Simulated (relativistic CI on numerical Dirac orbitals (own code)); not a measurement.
## Line list: Electric-dipole lines, Rg XXXVIII

Calculated at this level of theory: Dirac-Coulomb-Breit CI, separate exchange-only KLI orbitals for each configuration, a model potential for QED, unscaled Slater integrals (own radial code, finite nucleus).

Configuration list (outside the closed core [Kr] 4d10 4f14): 5s2 5p6 5d6, 5s2 5p6 5d5 5f, 5s2 5p5 5d7, 5s2 5p4 5d8, 5s2 5p6 5d5 5g, 5s2 5p6 5d5 6s, 5s 5p6 5d7, 5s2 5p6 5d4 5f 6s, 5s2 5p6 5d5 6p, 5s2 5p6 5d4 6s2, 5p6 5d8, 5s2 5p6 5d5 6d, 5s2 5p6 5d5 7s, 5s 5p6 5d6 6s, 5s 5p6 5d5 6s2, 5p6 5d7 6s. Levels of other configurations are missing.

| λ vac (Å) | Lower | Upper | A (s⁻¹) | gf | Branching (%) |
| --- | --- | --- | --- | --- | --- |
| 45.877 | 5s2 5p6 5d6 3F_4 [1] | 5s2 5p6 5d5 5f 3F°_4 [199] | 1.78e+12 | 5.04e+00 | 96.4 |
| 45.896 | 5s2 5p6 5d6 3F_4 [1] | 5s2 5p6 5d5 5f 3H°_5 [198] | 1.20e+12 | 4.18e+00 | 96.6 |
| 45.924 | 5s2 5p6 5d6 3F_4 [1] | 5s2 5p6 5d5 5f 3F°_4 [196] | 7.15e+12 | 2.03e+01 | 99.8 |
| 45.980 | 5s2 5p6 5d6 3F_4 [1] | 5s2 5p6 5d5 5f 3G°_5 [195] | 7.28e+12 | 2.54e+01 | 99.9 |
| 46.006 | 5s2 5p6 5d6 3F_4 [1] | 5s2 5p6 5d5 5f 5I°_5 [194] | 1.26e+11 | 4.40e-01 | 96.6 |
| 46.082 | 5s2 5p6 5d6 3F_4 [1] | 5s2 5p6 5d5 5f 3D°_3 [193] | 7.45e+12 | 1.66e+01 | 97.5 |
| 54.798 | 5s2 5p6 5d6 5D_3 [4] | 5s2 5p6 5d5 5f 3F°_4 [170] | 1.85e+11 | 7.50e-01 | 24.0 |
| 55.043 | 5s2 5p6 5d6 5D_4 [5] | 5s2 5p6 5d5 5f 3G°_5 [167] | 2.17e+11 | 1.09e+00 | 24.2 |
| 55.422 | 5s2 5p6 5d6 5D_3 [4] | 5s2 5p6 5d5 5f 3F°_4 [161] | 3.85e+11 | 1.59e+00 | 43.2 |
| 55.540 | 5s2 5p6 5d6 5D_4 [5] | 5s2 5p6 5d5 5f 3F°_4 [161] | 2.53e+11 | 1.05e+00 | 28.5 |
| 55.579 | 5s2 5p6 5d6 3P_1 [12] | 5s2 5p6 5d5 5f 3F°_2 [187] | 4.70e+11 | 1.09e+00 | 52.2 |
| 55.776 | 5s2 5p6 5d6 3G_5 [7] | 5s2 5p6 5d5 5f 3H°_6 [169] | 3.23e+11 | 1.96e+00 | 52.1 |
| 55.784 | 5s2 5p6 5d6 3G_5 [7] | 5s2 5p6 5d5 5f 3G°_5 [167] | 3.77e+11 | 1.93e+00 | 41.9 |
| 55.803 | 5s2 5p6 5d6 3F_3 [15] | 5s2 5p6 5d5 5f 3G°_3 [186] | 4.57e+11 | 1.49e+00 | 57.3 |
| 55.814 | 5s2 5p6 5d6 1G_4 [14] | 5s2 5p6 5d5 5f 3H°_4 [185] | 3.03e+11 | 1.27e+00 | 60.7 |
| 55.825 | 5s2 5p6 5d6 3F_2 [9] | 5s2 5p6 5d5 5f 3D°_2 [172] | 4.12e+11 | 9.61e-01 | 57.7 |
| 55.880 | 5s2 5p6 5d6 3H_6 [8] | 5s2 5p6 5d5 5f 3H°_6 [169] | 2.96e+11 | 1.80e+00 | 47.7 |
| 55.888 | 5s2 5p6 5d6 3H_6 [8] | 5s2 5p6 5d5 5f 3G°_5 [167] | 2.65e+11 | 1.36e+00 | 29.4 |
| 55.928 | 5s2 5p6 5d6 5D_4 [5] | 5s2 5p6 5d5 5f 5G°_5 [159] | 1.80e+11 | 9.30e-01 | 28.8 |
| 55.941 | 5s2 5p6 5d6 5D_3 [4] | 5s2 5p6 5d5 5f 3D°_3 [156] | 2.56e+11 | 8.42e-01 | 49.9 |
| 55.960 | 5s2 5p6 5d6 5D_3 [4] | 5s2 5p6 5d5 5f 3F°_4 [155] | 1.61e+11 | 6.81e-01 | 23.8 |
| 55.974 | 5s2 5p6 5d6 1D_2 [13] | 5s2 5p6 5d5 5f 3G°_3 [184] | 4.20e+11 | 1.38e+00 | 60.1 |
| 56.061 | 5s2 5p6 5d6 5D_4 [5] | 5s2 5p6 5d5 5f 3D°_3 [156] | 2.29e+11 | 7.54e-01 | 44.5 |
| 56.080 | 5s2 5p6 5d6 3F_3 [15] | 5s2 5p6 5d5 5f 3F°_2 [183] | 5.67e+11 | 1.34e+00 | 62.3 |
| 56.249 | 5s2 5p6 5d6 3D_3 [10] | 5s2 5p6 5d5 5f 3F°_4 [170] | 4.01e+11 | 1.71e+00 | 52.0 |
| 56.396 | 5s2 5p6 5d6 3D_3 [10] | 5s2 5p6 5d5 5f 3F°_2 [166] | 3.55e+11 | 8.47e-01 | 55.8 |
| 56.409 | 5s2 5p6 5d6 1G_4 [14] | 5s2 5p6 5d5 5f 3H°_5 [182] | 4.61e+11 | 2.42e+00 | 91.2 |
| 56.417 | 5s2 5p6 5d6 1G_4 [14] | 5s2 5p6 5d5 5f 3G°_3 [181] | 3.88e+11 | 1.30e+00 | 64.4 |
| 56.573 | 5s2 5p6 5d6 5D_1 [6] | 5s2 5p6 5d5 5f 5F°_2 [149] | 2.71e+11 | 6.49e-01 | 65.1 |
| 56.585 | 5s2 5p6 5d6 3H_6 [8] | 5s2 5p6 5d5 5f 3K°_7 [160] | 4.92e+11 | 3.54e+00 | 100.0 |
| 56.628 | 5s2 5p6 5d6 3F_4 [1] | 5s2 5p6 5d5 5f 3G°_5 [55] | 4.40e+11 | 2.33e+00 | 99.8 |
| 56.705 | 5s2 5p6 5d6 3D_3 [10] | 5s2 5p6 5d5 5f 1F°_3 [164] | 2.60e+11 | 8.79e-01 | 47.6 |
| 56.801 | 5s2 5p6 5d6 3H_6 [8] | 5s2 5p6 5d5 5f 5G°_5 [159] | 4.08e+11 | 2.17e+00 | 65.2 |
| 56.821 | 5s2 5p6 5d6 3G_5 [7] | 5s2 5p6 5d5 5f 3I°_6 [157] | 1.94e+11 | 1.22e+00 | 44.2 |
| 56.850 | 5s2 5p6 5d6 3G_5 [7] | 5s2 5p6 5d5 5f 3F°_4 [155] | 3.74e+11 | 1.63e+00 | 55.1 |
| 56.929 | 5s2 5p6 5d6 3H_6 [8] | 5s2 5p6 5d5 5f 3I°_6 [157] | 2.44e+11 | 1.54e+00 | 55.4 |
| 57.009 | 5s2 5p6 5d6 3P_2 [2] | 5s2 5p6 5d5 5f 3G°_3 [57] | 3.80e+11 | 1.29e+00 | 96.6 |
| 57.010 | 5s2 5p6 5d6 3P_0 [3] | 5s2 5p6 5d5 5f 3D°_1 [58] | 3.71e+11 | 5.42e-01 | 94.7 |
| 57.171 | 5s2 5p6 5d6 3P_2 [2] | 5s2 5p6 5d5 5f 3D°_2 [56] | 3.89e+11 | 9.54e-01 | 98.7 |
| 57.200 | 5s2 5p6 5d6 5D_4 [5] | 5s2 5p6 5d5 5f 5F°_4 [138] | 1.50e+11 | 6.61e-01 | 43.1 |
| 57.496 | 5s2 5p6 5d6 3G_5 [7] | 5s2 5p6 5d5 5f 3G°_5 [144] | 1.29e+11 | 7.02e-01 | 39.9 |
| 57.651 | 5s2 5p6 5d6 3F_4 [1] | 5s2 5p6 5d5 5f 3F°_4 [53] | 3.58e+11 | 1.61e+00 | 98.1 |
| 58.001 | 5s2 5p6 5d6 3G_5 [7] | 5s2 5p6 5d5 5f 5F°_4 [138] | 1.65e+11 | 7.48e-01 | 47.5 |
| 58.148 | 5s2 5p6 5d6 3P_2 [2] | 5s2 5p5 5d7 3P°_1 [54] | 3.17e+11 | 4.82e-01 | 88.5 |
| 58.428 | 5s2 5p6 5d6 3F_4 [1] | 5s2 5p5 5d7 3D°_3 [50] | 3.39e+11 | 1.22e+00 | 89.1 |

Terms are leading LS components. Brackets give the number of a level in order of energy, since labels repeat. The list gives strong lines, with weight on those to low levels, without lines whose two gauges differ by over a factor of 2.5, among the lowest 200 of 2842 levels, so that lines to higher ones, which can be the strongest, are missing. Levels whose partners in the same complex of configurations lie outside the list can be far off, and so can their lines. Rates are taken at the computed energies, electric ones in the length gauge.

At this charge energies of transitions that change n are usually good to better than 1 %, and those within a shell (Δn = 0) to a few per cent. Terms inside the open d or f shell come out 10 to 20 % too wide with unscaled integrals.

LS names give the leading component of a level, which can be under half, so a name can repeat, a term be missing and a line seem to break the LS rules.

Timing: the run behind this took 1.7 s (wall time) on one thread (processor not recorded).
